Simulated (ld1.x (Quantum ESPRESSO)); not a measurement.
# Scattering properties, RRKJ potential for actinium

actinium (Ac), norm-conserving RRKJ (Kleinman–Bylander form), made with ld1.x (Quantum ESPRESSO) 7.5 (BLYP, scalar-relativistic). Core [Xe] 4f14, reference 5d10 6s2 6p6 6d1 7s2 7p0. Waves: 6s (bound): rc 2.80 bohr; 6p (bound): rc 2.70 bohr; 5d (bound): rc 1.30 bohr; 5f channel at -0.1 Ry: rc 2.85 bohr. Local part: all-electron potential smoothed inside 2.80 bohr (lloc = -2). Core correction: none.

Occupied shells without a wave of their own: 6d, 7s. They enter only through the test configuration that unscreens the potential.

The phase is arctan(r·u′/u) with u = r·R(r), unwrapped; energies in Ry, scanned from -8 to 5 Ry. A pole is an energy at which the radial function vanishes at the test radius. The pseudo phase is shifted by a multiple of π to meet the all-electron one at the reference energy, and phase errors are pseudo minus all-electron; the curves can meet again beyond the range given. Levels narrower than the energy grid can be missing from the lists of poles.

| channel | radius (bohr) | reference energy (Ry) | poles, all-electron | poles, pseudo | unbroken range about the reference energy with phases within 0.05 rad | phase error 1 Ry above the reference energy (rad) |
| --- | --- | --- | --- | --- | --- | --- |
| s | 3.10 | -2.97 | -2.88, 2.76 | -2.88, 1.49 | -3.0 to -1.0 | -0.006 |
| p | 3.10 | -1.46 | -1.15, 4.47 | -1.15, 3.70 | below 0.7 | -0.003 |
| d | 3.10 | -5.87 | -5.86, 1.04 | -5.86, 2.20 | below -1.1 | +0.000 |
| f | 3.10 | -0.10 | 0.25, 4.10 | 0.28 | below 0.7 | +0.067 |

The potential misses its own reference levels by up to 1.5 eV, so it is not fit for use.

Phases in the d channel:

```json
{"E (Ry)": "-8.00", "all-electron": "1.454", "pseudo": "1.454"}
{"E (Ry)": "-7.76", "all-electron": "1.452", "pseudo": "1.452"}
{"E (Ry)": "-7.52", "all-electron": "1.450", "pseudo": "1.450"}
{"E (Ry)": "-7.28", "all-electron": "1.448", "pseudo": "1.448"}
{"E (Ry)": "-7.04", "all-electron": "1.445", "pseudo": "1.445"}
{"E (Ry)": "-6.80", "all-electron": "1.443", "pseudo": "1.443"}
{"E (Ry)": "-6.56", "all-electron": "1.440", "pseudo": "1.440"}
{"E (Ry)": "-6.32", "all-electron": "1.437", "pseudo": "1.438"}
{"E (Ry)": "-6.08", "all-electron": "1.434", "pseudo": "1.434"}
{"E (Ry)": "-5.84", "all-electron": "-1.697", "pseudo": "-1.699"}
{"E (Ry)": "-5.60", "all-electron": "-1.711", "pseudo": "-1.711"}
{"E (Ry)": "-5.36", "all-electron": "-1.715", "pseudo": "-1.715"}
{"E (Ry)": "-5.12", "all-electron": "-1.719", "pseudo": "-1.719"}
{"E (Ry)": "-4.88", "all-electron": "-1.723", "pseudo": "-1.723"}
{"E (Ry)": "-4.64", "all-electron": "-1.728", "pseudo": "-1.727"}
{"E (Ry)": "-4.40", "all-electron": "-1.733", "pseudo": "-1.732"}
{"E (Ry)": "-4.16", "all-electron": "-1.738", "pseudo": "-1.737"}
{"E (Ry)": "-3.92", "all-electron": "-1.744", "pseudo": "-1.743"}
{"E (Ry)": "-3.68", "all-electron": "-1.750", "pseudo": "-1.749"}
{"E (Ry)": "-3.44", "all-electron": "-1.757", "pseudo": "-1.756"}
{"E (Ry)": "-3.20", "all-electron": "-1.766", "pseudo": "-1.764"}
{"E (Ry)": "-2.96", "all-electron": "-1.775", "pseudo": "-1.772"}
{"E (Ry)": "-2.72", "all-electron": "-1.786", "pseudo": "-1.782"}
{"E (Ry)": "-2.48", "all-electron": "-1.799", "pseudo": "-1.794"}
{"E (Ry)": "-2.24", "all-electron": "-1.814", "pseudo": "-1.808"}
{"E (Ry)": "-2.00", "all-electron": "-1.833", "pseudo": "-1.824"}
{"E (Ry)": "-1.76", "all-electron": "-1.857", "pseudo": "-1.844"}
{"E (Ry)": "-1.52", "all-electron": "-1.889", "pseudo": "-1.869"}
{"E (Ry)": "-1.28", "all-electron": "-1.933", "pseudo": "-1.901"}
{"E (Ry)": "-1.04", "all-electron": "-2.000", "pseudo": "-1.945"}
{"E (Ry)": "-0.80", "all-electron": "-2.112", "pseudo": "-2.007"}
{"E (Ry)": "-0.56", "all-electron": "-2.336", "pseudo": "-2.103"}
{"E (Ry)": "-0.32", "all-electron": "-2.880", "pseudo": "-2.265"}
{"E (Ry)": "-0.08", "all-electron": "-3.783", "pseudo": "-2.578"}
{"E (Ry)": "0.16", "all-electron": "-4.285", "pseudo": "-3.173"}
{"E (Ry)": "0.40", "all-electron": "-4.496", "pseudo": "-3.831"}
{"E (Ry)": "0.64", "all-electron": "-4.607", "pseudo": "-4.206"}
{"E (Ry)": "0.88", "all-electron": "-4.677", "pseudo": "-4.398"}
{"E (Ry)": "1.12", "all-electron": "-4.727", "pseudo": "-4.508"}
{"E (Ry)": "1.36", "all-electron": "-4.768", "pseudo": "-4.579"}
{"E (Ry)": "1.60", "all-electron": "-4.805", "pseudo": "-4.629"}
{"E (Ry)": "1.84", "all-electron": "-4.841", "pseudo": "-4.668"}
{"E (Ry)": "2.08", "all-electron": "-4.879", "pseudo": "-4.699"}
{"E (Ry)": "2.32", "all-electron": "-4.923", "pseudo": "-4.725"}
{"E (Ry)": "2.56", "all-electron": "-4.979", "pseudo": "-4.749"}
{"E (Ry)": "2.80", "all-electron": "-5.056", "pseudo": "-4.771"}
{"E (Ry)": "3.04", "all-electron": "-5.176", "pseudo": "-4.793"}
{"E (Ry)": "3.28", "all-electron": "-5.392", "pseudo": "-4.816"}
{"E (Ry)": "3.52", "all-electron": "-5.835", "pseudo": "-4.840"}
{"E (Ry)": "3.76", "all-electron": "-6.570", "pseudo": "-4.867"}
{"E (Ry)": "4.00", "all-electron": "-7.121", "pseudo": "-4.900"}
{"E (Ry)": "4.24", "all-electron": "-7.389", "pseudo": "-4.940"}
{"E (Ry)": "4.48", "all-electron": "-7.529", "pseudo": "-4.993"}
{"E (Ry)": "4.72", "all-electron": "-7.613", "pseudo": "-5.070"}
{"E (Ry)": "4.96", "all-electron": "-7.669", "pseudo": "-5.192"}
```

The run behind this took 9.6 s of wall time on one thread (processor not recorded).
